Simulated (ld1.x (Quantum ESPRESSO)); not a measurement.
Configuration tests for La (Z = 57) (TM)

ld1.x (Quantum ESPRESSO) 7.5 input, shortened:

```
&input
   title='La', zed=57., rel=2, dft='PW91', iswitch=3,
   config='[Xe] 4f0 5d1 6s1 6p0', rel_dist='average'
 /
 &inputp
   pseudotype=2, tm=.true., lloc=2,
   nlcc=.false.
 /
4
5S  1  0   2.00   0.00  2.40  2.40  0.0
5P  2  1   6.00   0.00  2.75  2.75  0.0
4F  4  3   0.00   0.00  1.05  1.05  0.0
5D  3  2   1.00   0.00  3.25  3.25  0.0
 &test
   configts(1)='4f0 5s2 5p6 5d1 6s1 6p0'
 /
```

Open shells are filled in proportion to 2j + 1 (rel_dist='average').

Occupied shells without a wave of their own: 6s. They enter only through the test configuration that unscreens the potential.

Energies are relative to the spin-unpolarised reference configuration 4f0 5s2 5p6 5d1 6s1 6p0; without spin polarisation the order of configurations can differ from experiment. The d channel is local and has no spin–orbit splitting in the pseudo-atom.

```tsv
valence configuration	charge	ΔE all-electron (eV)	error AE − PS (meV)
4f0 5s2 5p6 5d1 6s2 6p0	0	-6.007	-553
4f0 5s2 5p6 5d1 6s0 6p0	+2	10.913	+962
4f0 5s2 5p6 5d0 6s0 6p0	+3	29.921	+1373
4f0 5s2 5p6 5d1 6s0 6p2	0	-1.141	+857
4f1 5s2 5p6 5d0 6s1 6p0	+1	0.270	+246
4f0 5s1 5p6 5d1 6s2 6p0	+1	38.037	-1091
4f0 5s2 5p6 5d1.5 6s1.5 6p0	0	-5.657	-251
```

Levels in the configuration 4f1 5s2 5p6 5d0 6s1 6p0:

| level | all-electron (eV) | pseudo (eV) |
| --- | --- | --- |
| 4f j=5/2 | -5.465 | -5.721 |
| 4f j=7/2 | -5.238 | -5.487 |
| 5s j=1/2 | -41.515 | -41.172 |
| 5p j=1/2 | -27.265 | -27.123 |
| 5p j=3/2 | -24.930 | -24.828 |
| 6s j=1/2 | -7.823 | -7.241 |

ld1.x printed “convergence not achieved” for 7 of the counted tests; their residual had stalled under 1e-8, short of the target of 1e-14. The 6s level has no wave, so the channel is fitted at the deeper level alone: the likely source of the large errors.

The potential misses its own reference levels by up to 0.7 eV.

Cost: the calculation behind this took 6.1 s of wall time on one thread (processor not recorded).
